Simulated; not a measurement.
Input (wB97X/def2-TZVPD):

Input:
```yaml
crystal:
  periodic: [false, false, false]
  atoms:
    - {symbol: Pb, position_ang: [0.02086656, 0.01693308, 1.04302313]}
    - {symbol: I, position_ang: [1.18065540, -2.06159459, -0.79755337]}
    - {symbol: I, position_ang: [-1.21293952, 2.03539625, -0.81618054]}
basis:
  gaussian:
    orbitals: def2-TZVPD
hamiltonian:
  xc: {name: wB97X}
total_charge: -1
magnetization: {spin_polarized: true, initial_magnetization: 1}
```

End of the output:

```
integrals: 0.15 GiB planned
1350 factors; their error is unknown
integrals: 0.19 GiB planned
374 factors; integrals over basis functions are off by at most 6.6e-5 eV
mean field: 1.89 GiB planned
mean field evaluation 1: about -21458.3081 eV, gradient 1.0e1 eV
mean field evaluation 2: about -21458.6125 eV, gradient 1.0e1 eV
mean field evaluation 4: about -21458.9584 eV, gradient 4.5e-1 eV
mean field evaluation 8: about -21459.2674 eV, gradient 4.0e-1 eV
mean field evaluation 16: about -21459.2679 eV, gradient 9.7e-4 eV
mean field -21459.26787757 eV, -788.6135488864 hartree, gradient 2.2e-5 eV, S^2 0.752513; 1 other end points of the search recorded, 0 dependent functions left out
reference -21459.26783738 eV, -788.6135474094 hartree; 37, 36 occupied and 137, 138 virtual orbitals, 1350 factors
Total energy: -21459.26783738 eV, -788.6135474094 hartree
```
